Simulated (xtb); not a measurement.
C₂H₂N₃, charge -1, singlet, geometry from GFN2-xTB (a state made from the parent by changing its charge). Base run: GFN2-xTB run with xtb.

xtb was given this input:
```
$ xtb mol.xyz --gfn 2 --chrg -1 --json

# file mol.xyz
7

C      1.03122527     0.26943619    -0.15666116
N      0.07689921     1.17287628     0.12394473
C     -0.98983936     0.36178684     0.22336621
N     -0.72726811    -0.91718413     0.02493251
N      0.60301301    -0.97797007    -0.22520459
H      2.06709405     0.54175000    -0.31383194
H     -1.98391828     0.72685719     0.44789311
```

The base run was repeated with changes; each row names its change, and settings that it needs were set with it.

```json
[
 {"change": "base", "ΔE vs base (kJ/mol)": "0.00", "HOMO-LUMO gap (eV)": "4.95", "G_solv (kcal/mol)": "-", "SCF cycles": "9"},
 {"change": "etemp = 3000", "ΔE vs base (kJ/mol)": "-0.01", "HOMO-LUMO gap (eV)": "4.95", "G_solv (kcal/mol)": "-", "SCF cycles": "9"},
 {"change": "gbsa = chcl3", "ΔE vs base (kJ/mol)": "___", "HOMO-LUMO gap (eV)": "4.97", "G_solv (kcal/mol)": "___", "SCF cycles": "9"},
 {"change": "gbsa = water", "ΔE vs base (kJ/mol)": "-260.3", "HOMO-LUMO gap (eV)": "4.97", "G_solv (kcal/mol)": "-62.44", "SCF cycles": "9"},
 {"change": "alpb = methanol", "ΔE vs base (kJ/mol)": "-261.5", "HOMO-LUMO gap (eV)": "4.97", "G_solv (kcal/mol)": "-62.80", "SCF cycles": "9"},
 {"change": "etemp = 5000", "ΔE vs base (kJ/mol)": "-0.96", "HOMO-LUMO gap (eV)": "4.95", "G_solv (kcal/mol)": "-", "SCF cycles": "9"},
 {"change": "acc = 0.1", "ΔE vs base (kJ/mol)": "0.00", "HOMO-LUMO gap (eV)": "4.95", "G_solv (kcal/mol)": "-", "SCF cycles": "10"},
 {"change": "etemp = 1000", "ΔE vs base (kJ/mol)": "0.00", "HOMO-LUMO gap (eV)": "4.95", "G_solv (kcal/mol)": "-", "SCF cycles": "9"}
]
```

Task: What belongs in the gaps?

Result: 
- gbsa = chcl3, ΔE vs base (kJ/mol): -213.6
- gbsa = chcl3, G_solv (kcal/mol): -51.35

ALPB and GBSA are two models with their own fitted parameters for each solvent, which aren't always the measured dielectric constant.
